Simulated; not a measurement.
Ag(CO)Cl (AgCClO), 4 atoms. Hardware: 4 threads of Arm Neoverse V1 on a shared host.

In the def2 sets Ag takes a core potential; there is no spin–orbit coupling. Correlated methods freeze 7 core orbitals; core or outer-core shells of Ag are correlated, in sets that lack core-valence functions.

Question: How many basis functions does each of these runs have, and roughly what does it cost? CAM-B3LYP-D4/def2-TZVP, charge 0 singlet, energy, from earlier orbitals; r2SCAN-D4/def2-TZVP, charge 0 triplet at the geometry of the charge 0 singlet, energy, from earlier orbitals; PBE0-D4/def2-TZVP, charge 0 triplet at the geometry of the charge 0 singlet, energy; HF/def2-TZVP, charge 0 singlet, energy, from earlier orbitals; r2SCAN-D4/def2-TZVPD, charge 0 singlet, energy, from earlier orbitals; PBE-QIDH/def2-TZVP, charge 0 singlet, energy, from earlier orbitals; PBE0-D4/def2-SVP, charge 1 doublet at the geometry of the charge 0 singlet, energy with a search over starts; HSE06-D4/def2-TZVP, charge 0 singlet, energy, from earlier orbitals; PBE0-D4/def2-TZVPD, charge -1 doublet at the geometry of the charge 0 singlet, energy, from earlier orbitals; PBE-D4/def2-TZVP, charge 0 singlet, relaxation, 4 steps; r2SCAN-D4/def2-TZVP, charge 0 singlet, energy, from earlier orbitals; revPBE-D4/def2-TZVP, charge 0 singlet, energy, from earlier orbitals.

Answer: Other jobs shared the machine, so times can vary by a factor of up to 3. A dash marks memory too small to be measured apart from the calling script's.

| run | functions | fitting or Cholesky vectors | wall time | peak host memory (GiB) |
| --- | --- | --- | --- | --- |
| HF/def2-TZVP, charge 0 singlet, energy, from earlier orbitals | 139 | 1207 | 0.65 s | – |
| revPBE-D4/def2-TZVP, charge 0 singlet, energy, from earlier orbitals | 139 | 940 | 1 s | – |
| HSE06-D4/def2-TZVP, charge 0 singlet, energy, from earlier orbitals | 139 | 985 | 1.3 s | – |
| CAM-B3LYP-D4/def2-TZVP, charge 0 singlet, energy, from earlier orbitals | 139 | 952 | 1.4 s | – |
| PBE-QIDH/def2-TZVP, charge 0 singlet, energy, from earlier orbitals | 139 | 1002 | 2.2 s | – |
| r2SCAN-D4/def2-TZVP, charge 0 singlet, energy, from earlier orbitals | 139 | 940 | 2.3 s | – |
| r2SCAN-D4/def2-TZVPD, charge 0 singlet, energy, from earlier orbitals | 163 | 991 | 2.8 s | – |
| PBE-D4/def2-TZVP, charge 0 singlet, relaxation, 4 steps | 139 | 940 | 3.3 s | – |
| PBE0-D4/def2-TZVP, charge 0 triplet at the geometry of the charge 0 singlet, energy | 139 | 985 | 14 s | – |
| PBE0-D4/def2-TZVPD, charge -1 doublet at the geometry of the charge 0 singlet, energy, from earlier orbitals | 163 | 1052 | 15 s | 0.67 |
| r2SCAN-D4/def2-TZVP, charge 0 triplet at the geometry of the charge 0 singlet, energy, from earlier orbitals | 139 | 940 | 22 s | – |
| PBE0-D4/def2-SVP, charge 1 doublet at the geometry of the charge 0 singlet, energy with a search over starts | 77 | 760 | 22 s | – |
